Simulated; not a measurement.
Geometry (Å), basis def2-TZVP:
```xyz
2

Si     0.04668    -0.05212    -1.17030
Br    -0.09294     0.01168     1.16770
```

Output of a run of the program:

```
WARN dft: RAYON_NUM_THREADS=1 ignored (pool sized by the plan → 1); use --threads N
Functional definition: B3LYP
integrals: 0.03 GiB planned
579 factors; integrals over basis functions are off by at most 3.7e-4 eV
mean field: 0.38 GiB planned
mean field evaluation 1: about -77924.1195 eV, gradient 6.8e0 eV
mean field evaluation 2: about -77923.8110 eV, gradient 9.5e0 eV
mean field evaluation 4: about -77924.4462 eV, gradient 3.7e-1 eV
mean field evaluation 8: about -77924.4770 eV, gradient 3.4e-2 eV
mean field evaluation 16: about -77924.4770 eV, gradient 2.5e-5 eV
mean field -77924.47701732 eV, -2863.6717112788 hartree, gradient 2.5e-5 eV, S^2 0.755156; 1 other end points of the search recorded, 0 dependent functions left out
the calculation of the forces begins
reference -77924.47720091 eV, -2863.6717180257 hartree; 25, 24 occupied and 60, 61 virtual orbitals, 579 factors
relax step   1: F+E_penalty+E_count = -77924.56441907 eV  Δ(F+E_penalty+E_count) = +0.000e0 eV  max|allowed force component| = 9.269e-1 eV/Å  Δτ_max = 0.0000 Å  (52 SCF iters, accepted)
these checks for a lower state are left out or cut short: starts, cluster_reference, orbital_swaps, neighbouring_geometries, increment
integrals: 0.03 GiB planned
579 factors; integrals over basis functions are off by at most 3.9e-4 eV
mean field: 0.38 GiB planned
mean field evaluation 32: about -77924.5210 eV, gradient 1.3e-3 eV
mean field -77924.52100972 eV, -2863.6733279697 hartree, gradient 1.6e-5 eV, S^2 0.755189; 0 other end points of the search recorded, 0 dependent functions left out
the calculation of the forces begins
reference -77924.52119277 eV, -2863.6733346967 hartree; 25, 24 occupied and 60, 61 virtual orbitals, 579 factors
relax step   2: F+E_penalty+E_count = -77924.60874973 eV  Δ(F+E_penalty+E_count) = -4.433e-2 eV  max|allowed force component| = 1.122e-1 eV/Å  Δτ_max = 0.0407 Å  (36 SCF iters, accepted)
these checks for a lower state are left out or cut short: starts, cluster_reference, orbital_swaps, neighbouring_geometries, increment
integrals: 0.03 GiB planned
579 factors; integrals over basis functions are off by at most 3.9e-4 eV
mean field: 0.38 GiB planned
mean field -77924.52149646 eV, -2863.6733458572 hartree, gradient 2.1e-5 eV, S^2 0.755194; 0 other end points of the search recorded, 0 dependent functions left out
the calculation of the forces begins
reference -77924.52167944 eV, -2863.6733525814 hartree; 25, 24 occupied and 60, 61 virtual orbitals, 579 factors
relax step   3: F+E_penalty+E_count = -77924.60927343 eV  Δ(F+E_penalty+E_count) = -5.237e-4 eV  max|allowed force component| = 6.994e-3 eV/Å  Δτ_max = 0.0049 Å  (29 SCF iters, accepted)
these checks for a lower state are left out or cut short: starts, cluster_reference, orbital_swaps, neighbouring_geometries, increment
integrals: 0.03 GiB planned
579 factors; integrals over basis functions are off by at most 3.9e-4 eV
mean field: 0.38 GiB planned
mean field -77924.52150093 eV, -2863.6733460213 hartree, gradient 7.7e-5 eV, S^2 0.755193; 0 other end points of the search recorded, 0 dependent functions left out
the calculation of the forces begins
reference -77924.52168391 eV, -2863.6733527458 hartree; 25, 24 occupied and 60, 61 virtual orbitals, 579 factors
relax step   4: F+E_penalty+E_count = -77924.60927403 eV  Δ(F+E_penalty+E_count) = -6.018e-7 eV  max|allowed force component| = 5.846e-3 eV/Å  Δτ_max = 0.0005 Å  (25 SCF iters, accepted)
these checks for a lower state are left out or cut short: starts, cluster_reference, orbital_swaps, neighbouring_geometries, increment
integrals: 0.03 GiB planned
579 factors; integrals over basis functions are off by at most 3.9e-4 eV
mean field: 0.38 GiB planned
mean field -77924.52150055 eV, -2863.6733460074 hartree, gradient 4.3e-5 eV, S^2 0.755193; 0 other end points of the search recorded, 0 dependent functions left out
the calculation of the forces begins
reference -77924.52168353 eV, -2863.6733527318 hartree; 25, 24 occupied and 60, 61 virtual orbitals, 579 factors
relax step   5: F+E_penalty+E_count = -77924.60927541 eV  Δ(F+E_penalty+E_count) = -1.385e-6 eV  max|allowed force component| = 1.521e-5 eV/Å  Δτ_max = 0.0002 Å  (24 SCF iters, accepted)
integrals: 0.03 GiB planned
579 factors; integrals over basis functions are off by at most 3.9e-4 eV
mean field: 0.38 GiB planned
mean field evaluation 64: about -77924.5215 eV, gradient 9.5e-3 eV
mean field -77924.52150055 eV, -2863.6733460074 hartree, gradient 4.3e-5 eV, S^2 0.755193; 2 other end points of the search recorded, 0 dependent functions left out
the calculation of the forces begins
reference -77924.52168353 eV, -2863.6733527318 hartree; 25, 24 occupied and 60, 61 virtual orbitals, 579 factors
Total energy: -77924.60945839 eV, -2863.6765783986 hartree
Atom 0 at     0.043977    -0.050884    -1.125047 Å, force     0.000001    -0.000000    -0.000015 eV/Å
Atom 1 at    -0.090242     0.010448     1.122442 Å, force    -0.000001     0.000000     0.000015 eV/Å
Dipole moment:     0.011860    -0.005420    -0.198597 e Å
```

**Question.** Write an input that produces this run.

**Answer.** Several could match; the one computed here: 
Input:
```yaml
crystal:
  periodic: [false, false, false]
  atoms:
    - {symbol: Si, position_ang: [0.04667979, -0.05211900, -1.17030173]}
    - {symbol: Br, position_ang: [-0.09294417, 0.01168302, 1.16769695]}
basis:
  gaussian:
    orbitals: def2-TZVP
hamiltonian:
  xc: b3lyp
  dispersion: d3bj
magnetization: {spin_polarized: true, initial_magnetization: 1}
relax: {f_tol: 0.002, max_steps: 150}
```
